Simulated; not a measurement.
Sn2+, 48 electrons, occupied as [Ar] 3d10 4s2 4p5.75 4d10 5s2 5d0.25 (fractional occupations, a model configuration).

Calculated with a radial shooting solver on a logarithmic mesh with Libxc functionals: non-relativistic Kohn-Sham, TPSS, spin-polarised, spherical densities, point nucleus; open shells are filled with parallel spins first (spin-orbit coupling, left out, can overturn this in heavy ions); meta-GGA in the generalised Kohn-Sham scheme; relativity is left out, which matters for an element this heavy.

Energy parts (hartree):
| part | energy |
|---|---|
| total | -6023.41074 |
| kinetic | 6021.09514 |
| electron-nucleus | -14285.70425 |
| Hartree | 2401.43099 |
| exchange-correlation | -160.23262 |

Orbitals (lengths in bohr, moments of r in powers of bohr; r(90%) holds 90 % of the orbital's charge):
| orbital | occ. | eigenvalue (hartree) | <r^2> | <r> | r(90%) | <r^4> |
|---|---|---|---|---|---|---|
| 1s up | 1 | -1029.758 | 0.001237 | 0.03041 | 0.0541 | 3.871e-06 |
| 1s down | 1 | -1029.755 | 0.001237 | 0.03041 | 0.0541 | 3.871e-06 |
| 2s up | 1 | -152.5980 | 0.02027 | 0.1314 | 0.202 | 0.0006980 |
| 2s down | 1 | -152.5967 | 0.02027 | 0.1314 | 0.202 | 0.0006980 |
| 2p up | 3 | -142.7138 | 0.01528 | 0.1121 | 0.182 | 0.0004579 |
| 2p down | 3 | -142.7114 | 0.01528 | 0.1121 | 0.182 | 0.0004579 |
| 3s up | 1 | -30.03684 | 0.1416 | 0.3522 | 0.517 | 0.03044 |
| 3s down | 1 | -30.03484 | 0.1416 | 0.3521 | 0.517 | 0.03043 |
| 3p up | 3 | -25.95563 | 0.1366 | 0.3434 | 0.515 | 0.02972 |
| 3p down | 3 | -25.95300 | 0.1366 | 0.3434 | 0.515 | 0.02971 |
| 3d up | 5 | -18.42226 | 0.1174 | 0.3147 | 0.495 | 0.02536 |
| 3d down | 5 | -18.41926 | 0.1174 | 0.3147 | 0.495 | 0.02535 |
| 4s up | 1 | -5.34719 | 0.8125 | 0.8478 | 1.23 | 0.9807 |
| 4s down | 1 | -5.33453 | 0.8131 | 0.8482 | 1.23 | 0.9827 |
| 4p up | 3 | -3.98823 | 0.9173 | 0.8966 | 1.32 | 1.300 |
| 4p down | 2.75 | -3.97649 | 0.9184 | 0.8971 | 1.32 | 1.303 |
| 4d up | 5 | -1.73916 | 1.354 | 1.071 | 1.65 | 3.280 |
| 4d down | 5 | -1.72999 | 1.357 | 1.072 | 1.66 | 3.294 |
| 5s up | 1 | -0.96253 | 5.744 | 2.261 | 3.27 | 49.21 |
| 5s down | 1 | -0.95600 | 5.739 | 2.259 | 3.27 | 49.16 |
| 5d up | 0.25 | -0.33742 | 18.87 | 4.069 | 6.07 | 560.8 |
| 5d down | 0 | -0.32939 | 17.92 | 3.976 | 5.86 | 496.5 |

The highest occupied level is 5d up at -9.182 eV. Summed over all electrons, <r^2> = 39.07 bohr^2, which gives a Langevin (diamagnetic) susceptibility term of -30.9 x 10^-6 cm^3/mol. The spin density at the nucleus is 0.0593 e/bohr^3 (1s -0.0521, 2s 0.0269, 3s 0.0870, 4s 0.1133, 5s -0.1158). The electron density at the nucleus is 8.801e+04 e/bohr^3. Virial ratio -V/T = 2.00038. Spin moment in Bohr magnetons: 0.5. The density falls to 0.001 e/bohr^3 at r = 3.91 bohr.

The run behind this took 0.18 s of wall time on one thread of Arm Neoverse V2. The host was shared with other jobs.
